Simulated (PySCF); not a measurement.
## Computed properties of C2H4F2OSi, SMILES O=C[Si@@H](F)CF

C2H4F2OSi, SMILES [Si@@H](CF)(F)C=O. Coordinates come from a B3LYP-D3(BJ)/def2-SVP optimisation. The structure was generated by enumeration; whether it is a known compound was not checked. The values are those of a single conformer. All values are computed for the isolated molecule unless a solvent is named; none is compared with measurement here.

**Structure.** All 24 harmonic modes at B3LYP-D3(BJ)/def2-SVP (PySCF) are real, so it is a minimum. With heavy atoms numbered as in [O:1]=[CH:2][Si@@H:3]([F:4])[CH2:5][F:6], the shortest bond between them is O1–C2 at 1.213 Å and the longest C2–Si3 at 1.925 Å.

**Vibrations.** The strongest infrared lines (harmonic, unscaled, degenerate partners summed) lie at 926 cm⁻¹ (173 km/mol, Si 41 %, F 27 %, H 26 %), 2829 cm⁻¹ (139 km/mol, H 92 %), 2265 cm⁻¹ (89 km/mol, H 97 %). The softest mode is at 58 cm⁻¹ and the zero-point energy is 37.5 kcal/mol.

**Electronic structure.** B3LYP/def2-TZVP (PySCF) places the frontier levels at -7.32 and -2.47 eV, a gap of 4.85 eV, and gives a dipole moment of 1.07 D and a mean polarisability of 50.9 bohr³. PBE/def2-TZVP (PySCF) at the same geometry gives -5.99 and -3.31 eV, so its gap is 2.17 eV narrower. An orbital gap is neither the optical nor the fundamental gap.

**Excitations.** TDA-PBE0/def2-SVPD (PySCF) has S1 at 3.17 eV (391 nm, f = 0.002, dark); the most intense of the 10 singlets computed lies at 7.91 eV (f = 0.11). T1 (TDA) is at 2.38 eV, 0.79 eV under S1. TDA-PBE/def2-SVPD (PySCF) puts S1 at 3.02 eV. With TDA-PBE0 no vertical singlet excitation falls in the visible range (under 3.1 eV), while the TDA-PBE S1 lies just inside it.

**NMR.** GIAO shifts at HF/pcSseg-1 (PySCF) (non-relativistic, atoms alike by connectivity averaged): ¹³C from 70.4 to 245.7 ppm against TMS; ¹H from 4.6 to 11.7 ppm against TMS; ²⁹Si at -21.8 ppm against TMS; ¹⁹F from -266.9 to -170.3 ppm against CFCl3.

**Solvation.** SMD-M06-2X/def2-SVP (PySCF) gives -2.2 kcal/mol in water, -3.6 kcal/mol in 1-octanol, -4.2 kcal/mol in chlorobenzene (1 M in both phases, gas-phase geometry); of these solvents chlorobenzene holds the molecule best.
